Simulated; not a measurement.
Reactions of H₆O₂SiSn, SMILES `O[SiH2][SnH2][OH]`.

Gas-phase electronic energies from the program, PBE0-D4/def2-TZVP geometries. CBS: MP2 limit from def2 TZ/QZ plus the TZ coupled-cluster correction, frozen cores. This one scheme is used for every species. Functionals use def2-TZVPP. No spin–orbit coupling; open shells (•) take unrestricted orbitals. Elements past krypton have def2 core potentials. For Ge, Sn outer-core shells are correlated without core-valence functions, which leaves a few kJ/mol of doubt a bond. Scalar relativity is left out up to krypton. Each species was taken in one conformer, which may not be the lowest.

```tsv
reaction	B2PLYP (eV)	CCSD(T)/CBS(def2) (eV)
`O[SiH2][SnH2][OH]` + CH₃NH₂ → `C[NH][SnH2][OH]` + `O[SiH3]`	0.11	0.10
`O[SiH2][SnH2][OH]` + NH₃ → `[NH2][SnH2][SiH2]O` + H₂O	0.15	0.09
`O[SiH2][SnH2][OH]` + `[OH][GeH3]` → `O[SiH2][O][GeH3]` + `[OH][SnH3]`	-1.22	-1.18
`O[SiH2][SnH2][OH]` + `N[SiH3]` → `O[SiH2]N[SiH3]` + `[OH][SnH3]`	-0.66	-0.64
`O[SiH2][SnH2][OH]` → `O[SiH2]`• + `[OH][SnH2]`•	2.67	2.97
`O[SiH2][SnH2][OH]` + HCl → `[OH][SnH2][SiH2]Cl` + H₂O	-0.09	-0.16
`O[SiH2][SnH2][OH]` + `OC=S` → `O[SiH2]OC=S` + `[OH][SnH3]`	-0.96	-0.91
`O[SiH2][SnH2][OH]` + CH₃OH → `C[O][SnH2][OH]` + `O[SiH3]`	-0.12	-0.11
`O[SiH2][SnH2][OH]` + H–F → `[OH][SnH2][F]` + `O[SiH3]`	-0.63	-0.51
`O[SiH2][SnH2][OH]` → `[OH][SnH2][OH]` + `[SiH2]`	3.10	3.14
```

Largest T1 diagnostic: 0.018, for `OC=S`.

Wall times of runs on species here (2 to 11 atoms): PBE0-D4/def2-TZVPP single point (24 runs), 0.15 to 3.1 s each; PBE0-D4/def2-TZVP vibrational analysis (19 runs), 0.8 s to 1.7 min each. They ran on 2 to 4 threads of various AMD EPYC, Arm Neoverse and Intel Xeon processors (where recorded). Some hosts were shared with other jobs. The program was a development build.
